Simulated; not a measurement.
Born–Oppenheimer molecular dynamics of CH$_{6}$GaNSSi (11 atoms, charge 0, multiplicity 1). It starts at the highest image of a converged band, a first-order saddle point between two minima.

Level of theory: RKS LDA/def2-SVP.

```yaml
ensemble: NVE (velocity Verlet)
time_step: 0.5 fs
steps_asked: 200
starting_velocities_drawn_for: 100 K
seed: 7839
```

First frame:

```xyz
11
Properties=species:S:1:pos:R:3
Ga -0.481 0.246 1.994
N -0.154 0.109 0.213
C 0.055 -1.082 -0.547
S 0.963 -0.579 -2.097
Si 0.306 1.452 -0.876
H -0.579 1.730 2.473
H -0.633 -1.080 2.801
H -0.889 -1.547 -0.928
H 0.627 -1.872 -0.007
H 1.703 0.724 -1.340
H -0.918 1.897 -1.686
```

Question: What does the run give?

Answer: All steps were run.

* steps done: 200
* time covered: 100 fs
* mean temperature over the second half: 1008 K
* spread of the potential energy over the second half: 40.1 meV per atom
* mean potential energy of the second half above the start: -96.1 meV per atom

The conserved energy stayed within 0.26 meV per atom of its start (net change -0.16 meV per atom), so the integration is sound. The system heated up, since it started high on the potential surface and ran downhill. A run of 0.1 ps of so small a system gives no equilibrium averages. The orbitals stay closed-shell, which can raise the energy where a bond breaks towards radicals; this wasn't checked here.

Question: What happens to the structure?

Answer: The step under study would form S4–H10 and break Si5–H10. These pairs go: S4–H10 1.68 → 3.05 Å, Si5–H10 1.64 → 1.40 Å. In the last frame they stand as before the step (other bonds may differ from the relaxed reactants and products). It ends as one piece, CH6GaNSSi. Pairs count as bonded within 1.25 times the sum of covalent radii (0.12 Å more for H–H). The details hang on the random start.

Question: How do temperature and energy run in time?

Answer: 
| time (fs) | T (K) | potential energy less start (eV) | conserved less start (meV/atom) |
| --- | --- | --- | --- |
| 0.0 | 100 | 0.000 | 0.00 |
| 5.0 | 95 | 0.006 | 0.02 |
| 10.0 | 274 | -0.203 | 0.04 |
| 15.0 | 949 | -0.988 | -0.01 |
| 20.0 | 1522 | -1.656 | -0.15 |
| 25.0 | 1076 | -1.136 | -0.03 |
| 30.0 | 915 | -0.948 | -0.01 |
| 35.0 | 1128 | -1.197 | -0.09 |
| 40.0 | 790 | -0.803 | -0.04 |
| 45.0 | 662 | -0.654 | -0.02 |
| 50.0 | 1132 | -1.202 | -0.07 |
| 55.0 | 1200 | -1.280 | -0.11 |
| 60.0 | 864 | -0.889 | 0.05 |
| 65.0 | 1516 | -1.649 | -0.16 |
| 70.0 | 1201 | -1.282 | -0.12 |
| 75.0 | 221 | -0.140 | 0.08 |
| 80.0 | 458 | -0.417 | -0.05 |
| 85.0 | 1264 | -1.356 | -0.17 |
| 90.0 | 1101 | -1.165 | -0.02 |
| 95.0 | 985 | -1.030 | -0.03 |
| 100.0 | 1343 | -1.448 | -0.16 |

The run took 5.1 min on 2 threads of Arm Neoverse V2, on a shared host, peak memory 0.18 GiB.
